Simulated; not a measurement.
GaH5O2Si, SMILES `[OH][GaH][O][SiH3]`. Charge 0, multiplicity 1.

```xyz
9

O    -2.0231    0.7841    0.8815
Ga   -1.5816    0.0207   -0.6617
O     0.1403   -0.4021   -0.8556
Si    1.5092   -0.2881    0.0202
H    -1.2820    0.9028    1.4809
H    -2.5990   -0.2697   -1.7788
H     1.2471    0.3655    1.3395
H     2.0703   -1.6400    0.2795
H     2.5187    0.5267   -0.7055
```

Task: List the harmonic frequencies (cm⁻¹, unscaled) at PBE0-D4/def2-TZVP. (Best estimate.)

Result: Computed: 61, 80, 86, 211, 383, 504, 507, 574, 708, 725, 743, 849, 952, 958, 993, 1030, 2091, 2170, 2221, 2223, 3887.

Task: Is this a minimum?

Result: Yes, all 21 modes are real.

Task: Give the ideal-gas thermochemistry at 298.15 K and 1 bar (rigid rotor, harmonic oscillator; point group Cs, symmetry number 1).

Result: Zero-point energy 131.3 kJ/mol; H(298) − E = 152.7 kJ/mol; entropy 359.3 J/(mol·K), of which translation 170.0, rotation 112.6, vibration 76.7; G(298) − E = 45.6 kJ/mol. Modes under 100 cm⁻¹ are hindered rotations or soft bends, so the harmonic entropy is rough.

Task: And at 400, 500, 600, 800 and 1000 K?

Result: 
| T (K) | H − E (kJ/mol) | S (J/mol/K) | G − E (kJ/mol) |
| --- | --- | --- | --- |
| 400 | 164.4 | 393.1 | 7.2 |
| 500 | 177.5 | 422.2 | -33.6 |
| 600 | 191.8 | 448.2 | -77.1 |
| 800 | 223.0 | 492.9 | -171.4 |
| 1000 | 256.6 | 530.5 | -273.8 |

Task: Rotational constants (cm⁻¹)?

Result: 0.2893, 0.06296, 0.05266.

Wall times of runs on this molecule (9 atoms): PBE0-D4/def2-TZVP relaxation, 23 s; PBE0-D4/def2-TZVP vibrational analysis, 53 s. They ran on 4 threads of Intel Xeon 6975P-C. The hosts were shared, so the times are rough. The program was a development build.
